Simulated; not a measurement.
Species: neutral caesium. Configuration: [Xe] 6s1 (the NIST ground configuration).

All-electron calculation, Dirac Kohn-Sham, PBE, spin-unpolarised, spherical densities, finite nucleus; Fermi nuclear charge, rms radius 4.8041 fm. Program: a radial shooting solver on a logarithmic mesh with Libxc functionals.

Energy parts (eV):
part                      energy
total                 -211976.12
kinetic                225720.18
electron-nucleus      -515443.46
Hartree                 82989.96
exchange-correlation    -5242.80

Orbitals (lengths in bohr, moments of r in powers of bohr; r(90%) holds 90 % of the orbital's charge):
orbital,occ.,eigenvalue (eV),<r^2>,r(90%),<r^4>,<r>
1s1/2,2,-35768.49,0.0009251,0.0470,2.246e-06,0.02611
2s1/2,2,-5608.640,0.01477,0.173,0.0003769,0.1117
2p1/2,2,-5276.570,0.01089,0.154,0.0002392,0.09403
2p3/2,4,-4924.304,0.01216,0.162,0.0002913,0.09992
3s1/2,2,-1166.027,0.1021,0.439,0.01584,0.2987
3p1/2,2,-1027.285,0.09687,0.434,0.01496,0.2887
3p3/2,4,-959.7782,0.1047,0.451,0.01739,0.3005
3d3/2,4,-715.9730,0.08710,0.426,0.01380,0.2714
3d5/2,6,-701.6416,0.08935,0.431,0.01447,0.2751
4s1/2,2,-220.0266,0.5450,1.000,0.4347,0.6948
4p1/2,2,-170.2364,0.5912,1.05,0.5275,0.7207
4p3/2,4,-156.4685,0.6370,1.09,0.6127,0.7481
4d3/2,4,-75.5163,0.8039,1.26,1.079,0.8307
4d5/2,6,-73.2318,0.8241,1.27,1.135,0.8411
5s1/2,2,-26.6951,3.423,2.52,17.66,1.742
5p1/2,2,-14.6421,4.667,2.99,34.92,2.022
5p3/2,4,-13.0130,5.134,3.14,42.59,2.119
6s1/2,1,-2.0860,36.97,8.48,2198,5.690

The highest occupied level is 6s1/2 at -2.086 eV. The density falls to 0.001 e/bohr^3 at r = 4.72 bohr. The electron density at the nucleus is 2.962e+05 e/bohr^3.

The run behind this needed 0.13 s (wall time) on one thread (processor not recorded).
